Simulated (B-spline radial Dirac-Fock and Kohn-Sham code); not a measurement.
# Rn²⁶⁺: scattering cross sections and density moments

System: the Rn²⁶⁺ ion, 1s2 2s2 2p6 3s2 3p6 3d10 4s2 4p6 4d10 4f14.

Input file task.json (cfg lists n, l and occupation; rrms is the nuclear radius in fm):

```json
{"items": [{
  "Z": 86,
  "q": 26,
  "cfg": [[1, 0, 2], [2, 0, 2], [2, 1, 6], [3, 0, 2], [3, 1, 6], [3, 2, 10], [4, 0, 2], [4, 1, 6], [4, 2, 10], [4, 3, 14]],
  "A": 222,
  "rrms": 5.6915,
  "do": ["scatter"],
  "s": [0.0, 0.05, 0.1, 0.15, 0.2, 0.25, 0.3, 0.35, 0.4, 0.45, 0.5, 0.6, 0.7, 0.8, 0.9, 1.0, 1.1, 1.2, 1.4, 1.6, 1.8, 2.0, 2.5, 3.0, 3.5, 4.0, 5.0, 6.0],
  "pz": [0, 0.1, 0.2, 0.3, 0.4, 0.5, 0.6, 0.8, 1.0, 1.2, 1.4, 1.6, 1.8, 2.0, 2.5, 3.0, 4.0, 5.0, 7.0, 10.0, 15.0, 20.0, 30.0, 40.0, 60.0, 100.0],
  "hv_scatter": [1000, 2000, 5000, 8047.8, 10000, 17479.3, 50000, 200000]
}]}
```

Launch: `python xray_run.py task.json out`

The computed values come from a radial B-spline solver: Dirac-Fock densities.

- Sum of ⟨r⟩: 15.58 bohr
- Sum of ⟨r²⟩: 5.967 bohr²
- Sum of ⟨1/r⟩: 672.46 per bohr
- Langevin diamagnetic susceptibility: -4.73 × 10⁻⁶ cm³/mol
- Lamb shielding (α²/3)Σ⟨1/r⟩: 11940 ppm

Coherent scattering is the Thomson cross section weighted by f₀², without anomalous dispersion; incoherent scattering is Klein-Nishina weighted by S. The Lamb formula is the non-relativistic shielding expression. Electron correlation is left out. A dash stands where the photon energy is too low for the impulse approximation behind that column.

```csv
hν (keV),coherent (b),incoherent (b),incoherent per electron (b)
1,2384,–,–
2,2350,–,–
5,2137,–,–
8.0478,1818,–,–
10,1603,4.740,0.0790
17.4793,959.3,9.419,0.157
50,240.7,19.88,0.331
200,23.65,21.73,0.362
```
